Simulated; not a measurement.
Reactions of `NC#C[SiH2][SiH3]`.

Program: an electronic-structure code. Geometries: PBE0-D4/def2-TZVP. ΔE: electronic, gas phase. CBS: MP2 limit from def2 TZ/QZ plus the TZ coupled-cluster correction, frozen cores. This one scheme is used for every species. Elements past krypton have def2 core potentials. For Ge, Te outer-core shells are correlated without core-valence functions, which leaves a few kJ/mol of doubt a bond. Scalar relativity is left out up to krypton. One conformer a species, not always the lowest.

```json
{"reaction": "`NC#C[SiH2][SiH3]` + CH₃OH → `COC#CN` + disilane", "CCSD/CBS(def2) (kJ/mol)": "142"}
{"reaction": "`NC#C[SiH2][SiH3]` + `S[SiH2]S` → `[SiH3]S[SiH2]S` + `NC#C[SiH3]`", "CCSD/CBS(def2) (kJ/mol)": "-61"}
{"reaction": "`NC#C[SiH2][SiH3]` + `BN` → `BN[SiH2][SiH3]` + `C#CN`", "CCSD/CBS(def2) (kJ/mol)": "10"}
{"reaction": "`NC#C[SiH2][SiH3]` + disilane → `[SiH3][SiH2][SiH2][SiH3]` + `C#CN`", "CCSD/CBS(def2) (kJ/mol)": "31"}
{"reaction": "`NC#C[SiH2][SiH3]` + `[OH][GeH]` → `[SiH3][O][GeH]` + `NC#C[SiH3]`", "CCSD/CBS(def2) (kJ/mol)": "-94"}
{"reaction": "`NC#C[SiH2][SiH3]` + CH₃SH → `CS[SiH2][SiH3]` + `C#CN`", "CCSD/CBS(def2) (kJ/mol)": "-12"}
{"reaction": "`NC#C[SiH2][SiH3]` + `[CH2]1[S][GeH2]1` → `[SiH3][CH]1[S][GeH2]1` + `NC#C[SiH3]`", "CCSD/CBS(def2) (kJ/mol)": "-11"}
{"reaction": "`NC#C[SiH2][SiH3]` + `OC[TeH]` → `[SiH3]OC[TeH]` + `NC#C[SiH3]`", "CCSD/CBS(def2) (kJ/mol)": "-85"}
{"reaction": "`NC#C[SiH2][SiH3]` + `C=C[SiH2]N` → `C=C[SiH2]N[SiH3]` + `NC#C[SiH3]`", "CCSD/CBS(def2) (kJ/mol)": "-57"}
{"reaction": "`NC#C[SiH2][SiH3]` + `N[SiH2]F` → `F[SiH2]N[SiH2][SiH3]` + `C#CN`", "CCSD/CBS(def2) (kJ/mol)": "-4"}
```

Q: Give the CCSD(T)/CBS values in the same order. (Estimate.)

A: the program gave: 143, -62, 12, 29, -90, -13, -11, -83, -55, -2 kJ/mol.

Largest T1 diagnostic: 0.016, for `[OH][GeH]`.

Wall-clock times of runs on species here (4 to 14 atoms): PBE0-D4/def2-TZVP relaxation (23 runs), 2.7 s to 3.1 min each; PBE0-D4/def2-TZVP vibrational analysis (18 runs), 7.5 s to 5.3 min each. They ran on 2 to 4 threads of various AMD EPYC, Arm Neoverse and Intel Xeon processors (where recorded). Some hosts were shared, so the times are rough. The program was a development build.
